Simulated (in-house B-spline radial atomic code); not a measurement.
The numbers below are computed, except where a source is named.
**From levels and matrix elements to observables: At82+**

One electron outside the 1s2 core, from a B-spline radial code for spherical atoms: Brueckner orbitals with a screened correlation potential on Dirac-Hartree-Fock, Breit and QED terms for the lowest states, dipole elements in length form with static core polarisation. The core's own polarisability, by RPA, is 1.101e-07 bohr³.

```csv
state,removal energy (cm⁻¹),size of the reduced dipole element to 2s1/2 (a.u.)
2s1/2,218888933,-
3s1/2,94212517,-
2p1/2,216903500,0.04229
2p3/2,193875333,0.06652
3p1/2,93685546,0.02667
3p3/2,86808968,0.02757
```

Use R = 109737.3 cm⁻¹, 1 hartree = 219474.6 cm⁻¹, c = 137.036 and 1 a.u. of rate = 4.1341e16 s⁻¹.

(1) Find the quantum defects of the two s states and predict 4s1/2.

(2) What are the wavelength, oscillator strength and rate of 2s1/2–2p3/2?

## Answers

(1) With n* = 83 √(R/E): 2s1/2 has n* = 1.8584, δ = 0.1416; 3s1/2 has n* = 2.8327, δ = 0.1673. Ritz's form δ = δ0 + b/n*² gives b = -0.156, δ0 = 0.1867, so with n* ≈ 4 − 0.1673, δ = 0.1761 and E = R × 83²/(4 − 0.1761)² = 51701224 cm⁻¹. The program finds 51861878 cm⁻¹. In so highly charged an ion δ holds relativistic, Breit and QED shifts that Ritz's form doesn't follow, and the higher level lacks the last two.

(2) ΔE = 25013600 cm⁻¹ = 113.97035 hartree, λ = 0.39978 nm in vacuum. f = (2/3) ΔE D²/(2j + 1 of the lower state) = (2/3) × 113.97035 × 0.06652²/2 = 0.1681. A = (4/3) ΔE³ D²/(c³ (2j' + 1)) = 8.4851e-04 a.u. = 3.508e+13 s⁻¹, a partial lifetime of 2.851e-05 ns.

The run behind this took 8.3 s of wall time on one thread (processor not recorded).
